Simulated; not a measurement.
Task: All-electron atom: Pa3+ in [Rn] 5f2. Calculated with a radial shooting solver on a logarithmic mesh with Libxc functionals: scalar-relativistic Kohn-Sham, r2SCAN, spin-polarised, spherical densities, finite nucleus; open shells are filled with parallel spins first (spin-orbit coupling, left out, can overturn this in heavy ions); meta-GGA in the generalised Kohn-Sham scheme; Fermi nuclear charge, rms radius 5.6995 fm. Some entries of the table are withheld. Estimate them.

orbital,occ.,eigenvalue (eV),<r^2> (bohr^2)
1s down,1,-113039.6,0.0002702
1s up,1,-113039.6,0.0002702
2s down,1,-21102.08,0.004040
2s up,1,-21102.08,0.004040
2p down,3,-17607.52,0.003592
2p up,3,-17607.52,0.003592
3s up,1,-5338.622,0.02584
3s down,1,-5338.393,0.02584
3p up,3,-4362.069,0.02761
3p down,3,-4361.833,0.02761
3d up,5,-3496.082,0.02300
3d down,5,-3495.906,0.02300
4s up,1,-1375.190,0.1197
4s down,1,-1375.074,0.1197
4p up,3,-1054.820,0.1392
4p down,3,-1054.740,0.1392
4d up,5,-725.0350,0.1525
4d down,5,-724.9403,0.1525
4f up,7,-374.2974,0.1540
4f down,7,-374.1020,0.1539
5s up,1,-321.2127,0.5233
5s down,1,-320.5270,0.5219
5p up,3,-223.3084,0.6642
5p down,3,-222.3033,0.6618
5d up,5,-117.6328,0.9370
5d down,5,-116.2649,0.9334
6s up,1,(1),2.535
6s down,1,(2),2.569
6p up,3,-45.3021,3.683
6p down,3,-44.2363,3.738
5f up,2,-24.3799,(3)
5f down,0,-22.7784,(4)

Result: 
(1) 6s up eigenvalue (eV): -69.4001
(2) 6s down eigenvalue (eV): -68.0165
(3) 5f up <r^2> (bohr^2): 2.632
(4) 5f down <r^2> (bohr^2): 2.666

Timing: the calculation behind this took 0.38 s of wall time on one thread (processor not recorded).
